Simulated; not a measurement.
Results of a calculation; reference values are marked as such.
All-electron atom: neutral krypton in [Ar] 3d10 4s2 4p5 5p1 (not the ground configuration). Level of theory: Dirac Kohn-Sham, LDA (Slater exchange, Perdew-Zunger correlation), spin-unpolarised, spherical densities, finite nucleus; open shells fill j = l - 1/2 first; Fermi nuclear charge, rms radius 4.1884 fm (a radial shooting solver on a logarithmic mesh with Libxc functionals).

Normalised radial functions P(r) = r R(r) (large component), r in bohr:

| r | 3p3/2 | 3d3/2 | 4p1/2 |
|---|---|---|---|
| 0.003027 | 0.0048 | 0.0000 | 0.0024 |
| 0.004135 | 0.0087 | 0.0001 | 0.0039 |
| 0.005604 | 0.0155 | 0.0002 | 0.0064 |
| 0.007656 | 0.0278 | 0.0004 | 0.0108 |
| 0.01046 | 0.0491 | 0.0009 | 0.0181 |
| 0.01429 | 0.0851 | 0.0022 | 0.0302 |
| 0.01937 | 0.1418 | 0.0051 | 0.0488 |
| 0.02646 | 0.2317 | 0.0117 | 0.0776 |
| 0.03614 | 0.3608 | 0.0264 | 0.1182 |
| 0.04938 | 0.5257 | 0.0575 | 0.1686 |
| 0.06746 | 0.6961 | 0.1195 | 0.2182 |
| 0.09143 | 0.7963 | 0.2301 | 0.2422 |
| 0.1249 | 0.7144 | 0.4177 | 0.2047 |
| 0.1706 | 0.3332 | 0.6879 | 0.0716 |
| 0.2331 | -0.3385 | 1.0033 | -0.1438 |
| 0.3159 | -1.0468 | 1.2576 | -0.3400 |
| 0.4316 | -1.4535 | 1.3359 | -0.3742 |
| 0.5897 | -1.3227 | 1.1659 | -0.1434 |
| 0.8056 | -0.8286 | 0.8158 | 0.2786 |
| 1.092 | -0.3557 | 0.4485 | 0.6627 |
| 1.492 | -0.0924 | 0.1767 | 0.8190 |
| 2.038 | -0.0130 | 0.0462 | 0.6870 |
| 2.784 | -0.0008 | 0.0070 | 0.4073 |
| 3.773 | 0.0000 | 0.0006 | 0.1701 |
| 5.154 | 0.0000 | 0.0000 | 0.0450 |
| 7.041 | 0.0000 | 0.0000 | 0.0068 |
| 9.619 | 0.0000 | 0.0000 | 0.0005 |
| 13.04 | 0.0000 | 0.0000 | 0.0000 |
| 17.81 | 0.0000 | 0.0000 | 0.0000 |
| 24.33 | 0.0000 | 0.0000 | 0.0000 |

3p3/2: eigenvalue -199.84 eV, 1 radial node at r = 0.202 bohr, <r> = 0.545 bohr, 90 % of the charge inside 0.831 bohr. 3d3/2: eigenvalue -90.002 eV, 0 radial nodes, <r> = 0.554 bohr, 90 % of the charge inside 0.908 bohr. 4p1/2: eigenvalue -15.944 eV, 2 radial nodes at r = 0.191, 0.662 bohr, <r> = 1.81 bohr, 90 % of the charge inside 2.75 bohr.

The calculation behind this took 0.14 s of wall time on one thread of Intel Xeon Platinum 8488C. The host was shared, so the time is rough.
